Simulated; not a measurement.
HClSi, SMILES `[SiH]Cl` (charge 0, multiplicity 3).

Cartesian coordinates (Å):
```xyz
3

Si    -0.2605     0.5944     0.0000
Cl     1.6299    -0.1917     0.0000
H     -1.3694    -0.4027     0.0000
```
Charge 0, spin multiplicity 3.

Question: Give the CASSCF energy and the corrected energy for frozen-core SC-NEVPT2@CASSCF(2e,2o)/cc-pVTZ // PBE0-D3(BJ)/def2-TZVP run with an electronic-structure code.

Answer: 
The CASSCF energy is -749.0113 Ha, the same as the ROHF energy, since a triplet in (2e,2o) is a single configuration with both active orbitals singly occupied. The corrected energy is -749.2783 Ha.
